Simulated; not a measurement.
`F[SiH2][SbH2]` + `FC(Br)Br` → `[SiH3][SbH2]` + `FC(F)(Br)Br`  (formal exchange of groups at the Si–F bond)

Isolated molecules relaxed with PBE0-D4/def2-TZVP; ΔE leaves out vibrations. CBS: MP2 limit from def2 TZ/QZ plus the TZ coupled-cluster correction, frozen cores. DFT in def2-TZVPP. Elements past krypton have def2 core potentials. For Br, Sb outer-core shells are correlated without core-valence functions, which leaves a few kJ/mol of doubt a bond. Scalar relativity is left out up to krypton.

| species | LDA (SPW92) energy (Eh) |
| --- | --- |
| `F[SiH2][SbH2]` | -629.90193 |
| `FC(Br)Br` | -5278.81208 |
| `[SiH3][SbH2]` | -531.16413 |
| `FC(F)(Br)Br` | -5377.49112 |

(1) Work out ΔE.

Largest T1 diagnostic among the species: 0.014.

Results:

(1) ΔE = (-531.16413) + (-5377.49112) − (-629.90193) − (-5278.81208) = 0.05876 Eh = +36.9 kcal/mol. CCSD(T)/CBS gives +45.1 kcal/mol.

At CCSD(T), def2-SVP lies −10.1 kcal/mol from the extrapolated value and def2-TZVPP −1.6 kcal/mol. From r2SCAN to r2SCAN0 (25 % exact exchange), in def2-TZVPP and without D4, ΔE moves by +1.2 kcal/mol.

Wall times of runs on species here (5 to 7 atoms): PBE0-D4/def2-TZVPP single point (4 runs), 1.9 to 2.5 s each; PBE0-D4/def2-TZVP vibrational analysis (4 runs), 43 to 92 s each. They ran on 2 to 4 threads of Arm Neoverse V1 or Intel Xeon at 2.6 GHz (where recorded). Some hosts were shared, so the times are rough. The program was a development build.
